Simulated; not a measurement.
Input (CCSD(T)/STO-3G):

Input:
```yaml
crystal:
  periodic: [false, false, false]
  atoms:
    - {symbol: C, position_ang: [-2.74580780, -0.62410298, -0.44621749]}
    - {symbol: C, position_ang: [-1.55166197, 0.03437688, 0.23800831]}
    - {symbol: C, position_ang: [-0.26182061, -0.15429577, -0.56306513]}
    - {symbol: C, position_ang: [0.94821232, 0.55620123, -0.03081922]}
    - {symbol: C, position_ang: [2.23192946, 0.40746550, -0.79009125]}
    - {symbol: O, position_ang: [1.18481100, -0.07677074, 1.44513193]}
    - {symbol: H, position_ang: [-2.59357375, -1.69865528, -0.56488593]}
    - {symbol: H, position_ang: [-3.65238228, -0.48011831, 0.14003765]}
    - {symbol: H, position_ang: [-2.91727063, -0.19775165, -1.43616559]}
    - {symbol: H, position_ang: [-1.43427877, -0.37742555, 1.24397570]}
    - {symbol: H, position_ang: [-1.73841208, 1.10447227, 0.36397448]}
    - {symbol: H, position_ang: [-0.39636295, 0.24950048, -1.57309016]}
    - {symbol: H, position_ang: [-0.03163180, -1.21647740, -0.71089481]}
    - {symbol: H, position_ang: [0.73556068, 1.57943068, 0.27182404]}
    - {symbol: H, position_ang: [3.07496941, 0.87801718, -0.28195470]}
    - {symbol: H, position_ang: [2.10963562, 0.92442185, -1.74477500]}
    - {symbol: H, position_ang: [2.46178126, -0.63663556, -1.00583354]}
    - {symbol: H, position_ang: [2.01600122, 0.21864012, 1.85870004]}
    - {symbol: H, position_ang: [1.16236780, -1.05112203, 1.43114127]}
basis:
  gaussian:
    orbitals: STO-3G
total_charge: 1
magnetization: {spin_polarized: false}
correlation: {method: ccsd_t, electrons: outside_noble_gas}
```

Output:

```
Functional definition: HF
integrals: 0.01 GiB planned
614 factors; integrals over basis functions are off by at most 3.8e-5 eV
0.11 GiB of device memory are held for the factors and their scratch space
mean field: 0.15 GiB planned
mean field evaluation 1: about -7298.2163 eV, gradient 1.9e1 eV
mean field evaluation 2: about -7298.6219 eV, gradient 1.8e1 eV
mean field evaluation 4: about -7299.9315 eV, gradient 1.6e0 eV
mean field evaluation 8: about -7299.9413 eV, gradient 2.2e-2 eV
mean field evaluation 16: about -7299.5487 eV, gradient 2.5e-1 eV
mean field -7299.94129700 eV, -268.2678945870 hartree, gradient 7.2e-7 eV, S^2 0.000000; 0 other end points of the search recorded, 0 dependent functions left out
6 core orbitals not correlated
reference -7299.94129700 eV, -268.2678945870 hartree; 19, 19 occupied and 18, 18 virtual orbitals, 614 factors
second order -8.26391305 eV of doubles, -0.00000000 eV of singles
coupled cluster: 0.14 GiB planned
cycle   1  -9.99342401 eV  change    -1.7e0 eV  update   9.3e-2
cycle   2  -10.77417931 eV  change   -7.8e-1 eV  update   3.4e-2
cycle   3  -10.82998711 eV  change   -5.6e-2 eV  update   6.7e-3
cycle   4  -10.83688744 eV  change   -6.9e-3 eV  update   2.2e-3
cycle   5  -10.83632938 eV  change    5.6e-4 eV  update   6.3e-4
cycle   6  -10.83605090 eV  change    2.8e-4 eV  update   2.0e-4
cycle   7  -10.83592952 eV  change    1.2e-4 eV  update   8.3e-5
cycle   8  -10.83592288 eV  change    6.6e-6 eV  update   2.3e-5
perturbative correction -0.09300688 eV, -0.0034179398 hartree
Total energy: -7310.87022677 eV, -268.6695253478 hartree
```

It need not be the lowest isomer of its formula.
